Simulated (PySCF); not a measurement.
# Frontier orbitals and the lowest excitations

C7H4F2O.
Geometry (GFN2-xTB, Å), atoms numbered from 1 in this order:
```
atom  x, y, z in Å
C1    -0.5923    2.4243   -1.1115
C2    -0.5079    1.4898   -0.3706
C3    -0.4014    0.3197    0.4900
C4     0.9239   -0.3196    0.3135
C5     1.5609   -1.4653   -0.0165
C6     2.3590   -0.3228    0.3001
O7     3.4013    0.2303    0.4519
C8    -1.5427   -0.6658    0.1811
F9    -1.3898   -1.2234   -1.0397
F10   -1.5329   -1.6869    1.0710
H11   -0.6669    3.2591   -1.7425
H12   -0.5050    0.6344    1.5378
H13    1.4286   -2.4846   -0.3038
H14   -2.5353   -0.1896    0.2170
```

Method used: TDDFT CAM-B3LYP/def2-SVPD, vertical, gas phase, core orbitals frozen in the response (PySCF 2.14.0, density-fitted response routines).

Frontier orbitals with the atoms that hold most of them (Löwdin shares over 4%, at most four atoms; ? is withheld):

```
orbital  ε (eV)                            atoms
 HOMO-3  -10.37    C2 32%, C1 32%, O7 10%, C3 6%
 HOMO-2  -10.17            C1 41%, C2 40%, C3 7%
 HOMO-1   -9.96                                ?
   HOMO   -8.50   O7 52%, C6 15%, C5 12%, C4 12%
   LUMO       ?                                ?
 LUMO+1    0.89  C1 14%, H12 13%, C8 11%, C3 11%
 LUMO+2    1.39   C1 32%, C2 24%, H11 11%, C3 7%
```

Task: Which atoms hold the HOMO-1, and with what shares?

Result: O7 (bonded to C) 30%; C5 (bonded to 2 C and H) 17%; C4 (bonded to 3 C) 16%; C6 (bonded to 2 C and O) 11%. By element: carbon 44% or more, oxygen 30%.

Task: Which atoms hold the LUMO, and with what shares?

Result: C5 (bonded to 2 C and H) 34%; C4 (bonded to 3 C) 31%; H13 (bonded to C) 7%; C3 (bonded to 3 C and H) 7%. By element: carbon 72% or more, hydrogen 7% or more.

Task: What is the LUMO energy, and the HOMO–LUMO gap?

Result: ε(LUMO) = -0.11 eV; the gap is 8.39 eV (0.3082 hartree).

Task: How does S1 compare with the orbital gap of 8.39 eV?

Result: S1 is at 4.52 eV (f = 0.0004), 3.87 eV below the gap, made of HOMO→LUMO (95%). 

Next come S2 at 5.66 eV (f 0.0001), HOMO→LUMO+7 (49%), HOMO→LUMO+4 (14%), HOMO→LUMO+8 (9%); S3 at 6.52 eV (f 0.0011), HOMO-2→LUMO (38%), HOMO-2→LUMO+3 (24%), HOMO-2→LUMO+2 (8%); S4 at 6.65 eV (f 0.017), HOMO→LUMO+1 (51%), HOMO-1→LUMO (18%), HOMO→LUMO+5 (18%); S5 at 6.69 eV (f 0.088), HOMO-1→LUMO (62%), HOMO→LUMO+1 (12%).

Time: 1.9 min of wall time. Hardware: an Arm Neoverse N1 with one thread (shared host).

One conformer stands for the species.
